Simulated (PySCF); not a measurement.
Ionisation of 2-fluorophenol

Parent: 2-fluorophenol, `Oc1ccccc1F` (C6H5FO). Numbering: `[OH:1][c:2]1[cH:3][cH:4][cH:5][cH:6][c:7]1[F:8]` These are map numbers, not IUPAC locants.

Computed at ωB97X-D3(BJ)/ma-def2-TZVP // PBE0-D3(BJ)/def2-SVP with PySCF (density fitting, grid level 2). Zero-point and thermal terms (298.15 K, 1 bar) come from unscaled PBE0-D3(BJ)/def2-SVP harmonic frequencies, with soft modes damped to free rotors in the entropy.

Frontier levels of the parent: HOMO -8.85 eV, LUMO 0.98 eV.

Oxidation to the radical cation:
* Vertical ionisation energy (electronic): 8.68 eV
* Adiabatic ionisation energy (with zero-point energy): 8.47 eV
* Adiabatic, electronic part: 8.47 eV
* Vertical gap at the product's structure: 8.16 eV
* Inner reorganisation energy (four-point): 512 meV
* Relaxation of product / of parent: 204 / 308 meV
* ⟨S²⟩ of the product: 0.775
* Largest spin populations: C5 0.33, C7 0.26, C2 0.23, O1 0.18
* Largest changes of atomic charge: O1 0.15, C5 0.14, C7 0.12, C2 0.12
* Distances that move most (Å): C2–C7 1.403 → 1.455; O1–C2 1.346 → 1.296; C4–C5 1.391 → 1.432; C7–F8 1.330 → 1.292
* Potential in dichloromethane: 6.45 V absolute, 1.75 V against Fc+/Fc computed at 4.70 V (solvation -25 → -219 kJ/mol)

Solvents are IEF-PCM continua (electrostatics only, gas-phase structures); absolute potentials refer to an electron at rest in vacuum. Fc+/Fc in dichloromethane, 4.70 V, is ωB97X-D3(BJ)/ma-def2-TZVP on PBE0-D3(BJ)/def2-SVP structures with GFN2-xTB thermal terms. Benchmark calculations put it near 5.0 V in acetonitrile and DMSO, so it is about 0.3 V low, and the value against it can read up to that much too high.

Measured values (NIST Chemistry WebBook, evaluated or the median of agreeing entries): vertical ionisation energy 8.96 eV (computed 8.68, difference -0.28); adiabatic ionisation energy 8.67 eV (computed 8.47, difference -0.20).

The PySCF run behind this (13 atoms in its input) took 31 min of wall time on one thread of Arm Neoverse V1, with a peak memory of 1.6 GiB. The host was shared with other jobs.
